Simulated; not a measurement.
**Correcting a cheap level on molecular compounds of Sn**

The vertical ionisation energy (cation less neutral) in eV of 6 molecular compounds of Sn: x at r2SCAN-D4/def2-TZVPP, y at CCSD(T)/def2-TZVPP. Shapes, held fixed at every level: PBE0-D4/def2-TZVP. Flexible molecules stand in one conformer, not always the lowest. Programs: an electronic-structure code.

| molecule | x (eV) | y (eV) |
| --- | --- | --- |
| C2H6OSn (SMILES C[O][Sn][CH3]) | 8.38 | 8.52 |
| CH4S2Sn (SMILES C[S][Sn][SH]) | 8.76 | ? |
| CH3ClSSn (SMILES C[S][Sn][Cl]) | 9.04 | 9.15 |
| Sn(OH)(SH) | 9.42 | 9.46 |
| SnBrCl (SMILES [Cl][Sn][Br]) | 9.82 | 9.90 |
| Sn(OH)F | 10.08 | 10.28 |

Q: Fit y = c + s·x to the known rows and predict y for CH4S2Sn.

A: 
1. Means of the 5 rows: x = 9.3480, y = 9.462.
2. Σ(Δx)² = 1.7957, Σ(Δx·Δy) = 1.8133, so the slope is 1.8133/1.7957 = 1.0098.
3. Intercept: 9.462 − (1.0098) × 9.3480 = 0.022. The largest residual of the fit is 0.079.
4. CH4S2Sn: 0.022 + 1.0098 × 8.76 = 8.87 eV.

CCSD(T)/def2-TZVPP gives 8.96 eV, so the prediction is off by -0.09 eV, about the largest residual. Uncorrected, r2SCAN-D4/def2-TZVPP misses it by -0.20 eV, and the other rows by 0.11 on average. The line removes about 50 % of this miss. Left out in turn, the other rows are missed by 0.09 eV on average, hardly better than no correction. Cations run unrestricted. For atoms past krypton def2 sets carry core potentials with scalar relativity. Relativity is left out for Br. Outer-core shells of Br, Sn are correlated, in sets that cover them unevenly.

Time and hardware: 12 timed runs behind this (inputs of 3 to 10 atoms) took 1.4 to 18 s of wall time each (median 7.3 s), on 2 to 4 threads of various AMD EPYC and Arm Neoverse processors (where recorded), plus one NVIDIA H100 GPU for 3 of the runs. Some hosts and some GPUs were shared, so the times are rough. The program was a development build.
